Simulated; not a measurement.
Results of a calculation; reference values are marked as such.
Problem. Valence configurations of No I (all share [Rn]). Code: a radial shooting solver on a logarithmic mesh with Libxc functionals. Model: non-relativistic Kohn-Sham, PBEsol, spin-unpolarised, spherical densities, point nucleus; relativity is left out, which matters for an element this heavy. Order these by energy: 5f14 6d0.5 7s0.5 7p1; 5f14 6d0.5 7s1.5; 5f14 7s2; 5f14 7s1.5 7p0.5; 5f13 6d1 7s2; 5f13.5 6d0.5 7s1.5 7p0.5; 5f13.5 6d0.5 7s2; 5f13 7s2 7p1; 5f14 7s1 7p1; 5f13.5 6d1 7s1.5.

Solution. From the lowest, in eV above it: 5f14 7s2 0.000; 5f14 6d0.5 7s1.5 0.696; 5f14 7s1.5 7p0.5 1.039; 5f14 7s1 7p1 2.096; 5f14 6d0.5 7s0.5 7p1 2.658; 5f13.5 6d0.5 7s2 7.429; 5f13.5 6d1 7s1.5 7.918; 5f13.5 6d0.5 7s1.5 7p0.5 8.542; 5f13 6d1 7s2 15.998; 5f13 7s2 7p1 18.630. NIST lists [Rn] 5f14 7s2 as the ground configuration; this level of theory agrees among the configurations tried. The energies are those of spherical spin-averaged densities, not of single terms. Relativity is left out, which favours d and f over s occupation in heavy atoms.

Time and hardware: 10 timed runs behind this took 0.13 to 0.17 s of wall time each (median 0.15 s), on one thread (processor not recorded).
